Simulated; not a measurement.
Reactions of C$_{6}$H$_{19}$HfN$_{3}$Se (`C[N](C)[Hf]([SeH])([N](C)C)[N](C)C`).

Gas-phase electronic energies from the program, PBE0-D4/def2-TZVP geometries. CCSD(T)/CBS adds triple-zeta CCSD(T) − MP2 to the extrapolated MP2 energy (def2 sets, frozen cores). This one scheme is used for every species. Double bonds are as drawn, so ΔE can hold a change between cis and trans. Elements past krypton have def2 core potentials. For Br, Ge, Hf, Se outer-core shells are correlated without core-valence functions, which leaves a few kJ/mol of doubt a bond. Scalar relativity is left out up to krypton. Each species was taken in one conformer, which may not be the lowest.

Order these by ΔE at CCSD(T)/CBS, lowest first. (Estimate.)
A. `C[N](C)[Hf]([SeH])([N](C)C)[N](C)C` + `[CH3][GeH]([OH])[Cl]` → `C[N](C)[Hf]([Cl])([N](C)C)[N](C)C` + `[CH3][GeH]([OH])[SeH]`
B. `C[N](C)[Hf]([SeH])([N](C)C)[N](C)C` + `C/C(O)=C/Br` → `C/C(O)=C\[SeH]` + `C[N](C)[Hf]([Br])([N](C)C)[N](C)C`
C. `C[N](C)[Hf]([SeH])([N](C)C)[N](C)C` + H₂O → `C[N](C)[Hf]([OH])([N](C)C)[N](C)C` + H₂Se

B (-0.63 eV), A (-0.44 eV), C (+0.06 eV).

Largest T1 diagnostic: 0.014, for `C[N](C)[Hf]([OH])([N](C)C)[N](C)C`.

Wall times of runs on species here: PBE0-D4/def2-TZVP vibrational analysis (4 runs), 0.8 s to 3.1 min each. They ran on 2 to 4 threads of various AMD EPYC and Arm Neoverse processors (where recorded). Some shared hosts; development build.
